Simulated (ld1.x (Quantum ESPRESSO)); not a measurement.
How hard is this Sc (Z = 21) PAW potential?

```json
{"Element": "Sc (Z = 21)", "Generator": "ld1.x (Quantum ESPRESSO) 7.5", "Type": "PAW", "Functional": "PBE", "Relativity": "scalar-relativistic", "Frozen core": "[Ar]", "Valence charge": "3", "Reference configuration": "3d1 4s2 4p0", "Partial waves": "4s (bound): rcut 2.30, rcutus 3.10 bohr; 4s channel at 2.8 Ry: rcut 2.30, rcutus 3.10 bohr; 4p (bound, empty): rcut 3.40, rcutus 4.05 bohr; 4p channel at 2.85 Ry: rcut 3.40, rcutus 4.05 bohr; 3d (bound): rcut 2.30, rcutus 2.75 bohr; 3d channel at 0.75 Ry: rcut 2.30, rcutus 2.75 bohr", "Local potential": "all-electron potential smoothed inside 4.00 bohr (lloc = -1)", "Core correction": "Bessel-smoothed model core inside 1.88 bohr", "Augmentation charge": "BESSEL, radius 2.60 bohr"}
```

The pseudo-atom Hamiltonian at the reference potential is diagonalised in spherical Bessel functions j_l(qr) that vanish at 20 bohr, with q² up to the cutoff. All-electron valence levels (Ry): 4s -0.3074, 4p -0.1078, 3d -0.2377.

Task: How do the lowest levels (Ry) of each channel move with the cutoff, and are there ghosts?

Result:

```
cutoff (Ry)     s #1    s #2     p #1    p #2     d #1    f #1  Σ f·Δε (mRy)
          8  -0.3074  0.0008  -0.1078  0.0422  -0.2262  0.1007          11.5
         10  -0.3074  0.0008  -0.1078  0.0422  -0.2342  0.1007           3.5
         12  -0.3074  0.0008  -0.1078  0.0422  -0.2368  0.1007           0.8
         15  -0.3074  0.0008  -0.1078  0.0422  -0.2374  0.1007           0.2
         18  -0.3074  0.0008  -0.1078  0.0422  -0.2375  0.1007           0.2
        400  -0.3074  0.0008  -0.1078  0.0422  -0.2376  0.1007           0.0
```

Result: no extra level below or beside the all-electron valence levels (s, p, d, f tested); 10 mRy is reached at 10 Ry and 1 mRy at 12 Ry.

Test run stopped at test 4 of 7 (negative rho).

Cost: the run behind this needed 1.1 s (wall time) on one thread (processor not recorded).
